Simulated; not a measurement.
Reactions of CH5FSSi2 (`F[Si]1([SiH3])CS1`).

Program: an electronic-structure code. Geometries: PBE0-D4/def2-TZVP. ΔE: electronic, gas phase. CBS: MP2 limit from def2 TZ/QZ plus the TZ coupled-cluster correction, frozen cores. This one scheme is used for every species. Functionals use def2-TZVPP. B3LYP here is the variant with VWN-RPA as its local correlation; programs differ in this. Elements past krypton have def2 core potentials. For Br, Ga, Sn outer-core shells are correlated without core-valence functions, which leaves a few kJ/mol of doubt a bond. Scalar relativity is left out up to krypton. One conformer a species, not always the lowest.

| reaction | CCSD/CBS(def2) (eV) | PBE0-D4 (eV) | B3LYP-D4 (eV) | B2PLYP (eV) |
| --- | --- | --- | --- | --- |
| `F[Si]1([SiH3])CS1` + `CO[SiH](O)F` → `CO[SiH](F)O[SiH3]` + `F[SiH]1CS1` | -1.06 | -0.81 | -0.99 | -1.04 |
| `F[Si]1([SiH3])CS1` + `[NH2][Al]([NH2])[F]` → `[NH2][Al]([F])[NH][SiH3]` + `F[SiH]1CS1` | -0.54 | -0.37 | -0.48 | -0.54 |
| `F[Si]1([SiH3])CS1` + `[OH][Ga]([Br])[Br]` → `[SiH3][O][Ga]([Br])[Br]` + `F[SiH]1CS1` | -1.00 | -0.75 | -0.92 | -0.98 |
| `F[Si]1([SiH3])CS1` + NH₃ → `N[SiH3]` + `F[SiH]1CS1` | -0.39 | -0.21 | -0.32 | -0.41 |
| `F[Si]1([SiH3])CS1` + `[NH2][SnH3]` → `[SiH3][NH][SnH3]` + `F[SiH]1CS1` | -0.58 | -0.36 | -0.48 | -0.53 |
| `F[Si]1([SiH3])CS1` + `C=C(F)S` → `C=C(F)S[SiH3]` + `F[SiH]1CS1` | -0.56 | -0.45 | -0.50 | -0.55 |

Problem. Give the CCSD(T)/CBS values in the same order. (An estimate is asked.)

Solution. The program gave: -1.01, -0.52, -0.95, -0.35, -0.54, -0.55 eV.

Largest T1 diagnostic: 0.013, for `F[Si]1([SiH3])CS1`.

Wall times of runs on species here (4 to 13 atoms): PBE0-D4/def2-TZVPP single point (14 runs), 0.46 to 12 s each on 2 to 4 threads, plus one NVIDIA H100 GPU for one of the runs; PBE0-D4/def2-TZVP vibrational analysis (11 runs), 7.5 s to 4.1 min each on 2 to 4 threads, plus one NVIDIA H100 GPU for one of the runs. They ran on various AMD EPYC, Arm Neoverse and Intel Xeon processors (where recorded). Some hosts and some GPUs were shared, and the program was a development build.
